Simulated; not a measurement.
Someone proposes this structure and relaxes it. H2OSi, multiplicity 1.

```xyz
4

Si    -0.0237     0.0280    -0.0030
O      1.3800    -0.5771     0.1766
H     -0.1785     1.2835    -0.7089
H     -1.1777    -0.7344     0.5353
```
Charge 0, spin multiplicity 1.

The numbers are results of r2SCANh/def2-TZVP, unrestricted, not measurements.

After 5 energy evaluations the energy has fallen by 2.08 kcal/mol and the intended bonds are there. The end point (C2v): minimum.

Final geometry:
```xyz
4

Si     0.0329    -0.0137     0.0042
O      1.4233    -0.5908     0.1811
H     -0.2521     1.2666    -0.6869
H     -1.2041    -0.6621     0.5015
```

No other multiplicity that converged ends lower. At the end point <S²> = 0.00. Bonds are judged by distance (1.2 times the sum of covalent radii, 1.32 for bridging hydrogen, 1.5 where pieces are held stiffly; atoms across a flat four-ring of two O, N, S or halogen bridges, and doubly bridged s-block atoms, are not joined).
